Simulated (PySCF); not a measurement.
**Solvent effects on NMR parameters**

Atoms are numbered as in `[CH3:1][O:2][c:3]1[cH:4][cH:5][c:6]([OH:7])[cH:8][cH:9]1`. Hydrogens are named by the atom that carries them.

GIAO PBE0/pcSseg-1 in PySCF 2.14.0 with density-fitted response routines on one PBE0-D3(BJ)/def2-SVP conformer, non-relativistic, equivalent nuclei averaged. Solvents enter as an IEF-PCM continuum (chloroform with ε = 4.7, acetonitrile with ε = 35.7) around the gas-phase geometry. Shifts are referred to TMS computed in the same medium.

In chloroform, δ in ppm: C3 158.3, C6 156.3, C5/C8 119.6, C4/C9 118.9, C1 54.8, H(C5)/H(C8) 6.89, H(C4)/H(C9) 6.87, H(O7) 4.25, H(C1) 3.70. Dipole moment 3.19 D.

(1) How does each δ change in the more polar medium?

(2) Which nuclei move most (in ppm), and what does the model miss?

Results:

(1) 
| atoms | environment | Δδ, acetonitrile |
| --- | --- | --- |
| C3 | aromatic carbon bearing oxygen | +0.2 |
| C6 | aromatic carbon bearing oxygen | +0.3 |
| C5/C8 | aromatic CH | +0.5 |
| C4/C9 | aromatic CH | +0.4 |
| C1 | methyl carbon bonded to O | +0.4 |
| H(C5)/H(C8) | hydrogen on an aromatic CH | +0.10 |
| H(C4)/H(C9) | hydrogen on an aromatic CH | +0.08 |
| H(O7) | hydrogen on a phenol-type oxygen | +0.34 |
| H(C1) | hydrogen on a methyl carbon bonded to O | +0.05 |

Changes are relative to chloroform. The dipole moment becomes 3.50 D in acetonitrile.

(2) C5/C8 (aromatic CH, +0.5 ppm) and C1 (methyl carbon bonded to O, +0.4 ppm) in acetonitrile. A continuum only polarises the solute; specific hydrogen bonds, the anisotropy of aromatic solvents and changes of geometry or conformer are outside it.

Run times: of two timed runs behind this (PBE0/pcSseg-1 NMR shielding; inputs of 17 atoms), the shorter needed 73 s of wall time and the longer 87 s, on one thread (processor not recorded).
